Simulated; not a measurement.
Consider the formal exchange of groups at a B–Si bond: `B[SiH2][SiH2]CF` + `FCC(F)Br` → `BCC(F)Br` + `FC[SiH2][SiH2]F`.

Gas-phase electronic energies from the program, PBE0-D4/def2-TZVP geometries. CBS: MP2 limit from def2 TZ/QZ plus the TZ coupled-cluster correction, frozen cores. Functionals use def2-TZVPP. B3LYP here is the variant with VWN-RPA as its local correlation; programs differ in this. For Br outer-core shells are correlated without core-valence functions, which leaves a few kJ/mol of doubt a bond. Scalar relativity is left out up to krypton. Each species was taken in one conformer, which may not be the lowest. Close contacts that the SMILES don't draw, and that count in the energies: F···B 1.84 Å in `B[SiH2][SiH2]CF`.

`B[SiH2][SiH2]CF`:

Cartesian coordinates in Å:
```
B 0.038 1.535 0.868
Si -0.436 1.160 -1.060
Si -0.054 -1.151 -0.974
C 0.369 -1.273 0.890
F 0.944 -0.012 1.291
H -0.857 1.418 1.657
H 0.931 2.280 1.142
H 0.420 1.764 -2.119
H -1.862 1.404 -1.416
H -1.209 -2.060 -1.205
H 1.110 -1.652 -1.753
H -0.516 -1.402 1.514
H 1.122 -2.012 1.164
```

`FCC(F)Br`:

Z-matrix (Å, degrees):
```
C
C 1 1.510
F 1 1.369 2 109.8
H 1 1.093 2 110.5 3 -121.0
H 1 1.095 2 108.2 3 118.7
Br 2 1.938 1 111.4 3 66.2
F 2 1.357 1 108.2 3 -173.3
H 2 1.090 1 112.4 3 -52.4
```

`BCC(F)Br`:

```xyz
10

B     1.139   -0.036    1.016
C    -0.065   -0.533    0.160
C    -0.647    0.492   -0.767
F     0.272    0.846   -1.706
Br   -2.237   -0.173   -1.697
H     1.390    1.128    1.125
H     1.791   -0.834    1.622
H    -0.829   -0.834    0.894
H     0.167   -1.453   -0.387
H    -0.982    1.397   -0.259
```

`FC[SiH2][SiH2]F`:

```xyz
11

F    -0.307    0.464   -2.188
C    -1.158   -0.148   -1.274
Si   -0.676    0.357    0.495
Si    1.586   -0.121    0.882
F     1.833   -1.685    0.597
H    -1.082   -1.232   -1.406
H    -2.184    0.150   -1.510
H    -0.911    1.814    0.689
H    -1.544   -0.402    1.438
H     1.965    0.149    2.294
H     2.479    0.654   -0.016
```

```tsv
level	ΔE (kJ/mol)	difference from CCSD(T)/CBS
PBE-D4	-193.1	31.0
r2SCAN-D4	-209.6	14.5
PBE0-D4	-205.0	19.1
PBE	-197.2	26.9
B3LYP	-226.1	-2.0
HF/def2-TZVPP	-261.2	-37.1
CCSD/def2-TZVPP	-225.4	-1.3
CCSD(T)/def2-TZVPP	-217.2	6.9
HF/def2-QZVPP	-264.7	-40.6
CCSD/CBS(def2)	-232.3	-8.2
CCSD(T)/CBS	-224.1	0
```

Largest T1 diagnostic among the species: 0.014.

The D4 term adds +6.8 kJ/mol with B3LYP and +3.4 kJ/mol with PBE0; it sums over pairs of atoms, weighted by their polarisabilities, and B3LYP, whose exchange is more repulsive, gets the larger term. In def2-TZVPP, CCSD(T) changes the Hartree–Fock value by +44.1 kJ/mol (the triples alone add +8.2 kJ/mol) and MP2 changes it by +29.8 kJ/mol. From PBE to PBE0 (25 % exact exchange), in def2-TZVPP and without D4, ΔE moves by −11.2 kJ/mol.

CCSD(T)/CBS has its own doubt, a few kJ/mol and more with outer-core shells, so smaller differences from it don't rank the levels.

Wall-clock times of runs on species here (8 to 13 atoms): PBE-D4/def2-TZVPP single point (4 runs), 1.6 to 4.4 s each; PBE0-D4/def2-TZVPP single point (4 runs), 2 to 5.5 s each; r2SCAN-D4/def2-TZVPP single point (4 runs), 2.9 to 8.5 s each; PBE0-D4/def2-TZVP relaxation (4 runs), 22 to 61 s each; CCSD(T)/def2-TZVPP single point (4 runs), 1.8 to 4.9 min each; PBE0-D4/def2-TZVP vibrational analysis, 3.8 min. They ran on 4 threads of various AMD EPYC and Arm Neoverse processors. The hosts were shared, and the program was a development build.
